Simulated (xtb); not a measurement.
xtb was given this input for the N-methylpyrrolidone cation, set to a quartet (an excited state; the ground state is a doublet) at a fixed geometry not relaxed for that state:
```
$ xtb mol.xyz --gfn 0 --chrg 1 --uhf 3 --json

# file mol.xyz
16

C      2.10718030    -0.10566990     0.05077275
N      0.69270521     0.08905907    -0.09332066
C      0.14997135     0.98033666    -1.08972839
C     -1.32752946     1.09849129    -0.69883366
C     -1.60250964    -0.19679329     0.06324944
C     -0.23541035    -0.62430679     0.57963264
O     -0.00257823    -1.45674522     1.42691988
H      2.59806457     0.83177957     0.32361649
H      2.54565104    -0.47833752    -0.87929269
H      2.25899065    -0.83912003     0.84118692
H      0.27013507     0.54960589    -2.09371243
H      0.67024368     1.94223616    -1.06616009
H     -1.46840915     1.95525366    -0.03929380
H     -1.97158737     1.22354647    -1.56688659
H     -2.30886961    -0.08111558     0.88246881
H     -1.97274293    -0.98564829    -0.59459778
```

Predict the total energy from GFN0-xTB in xtb.

-541.4713 eV

Give the partial charges in atom order at the level GFN0-xTB.

C1 -0.03, N2 -0.63, C3 0.13, C4 -0.19, C5 -0.25, C6 0.70, O7 -0.41, H8 0.19, H9 0.18, H10 0.22, H11 0.14, H12 0.14, H13 0.20, H14 0.19, H15 0.22, H16 0.20
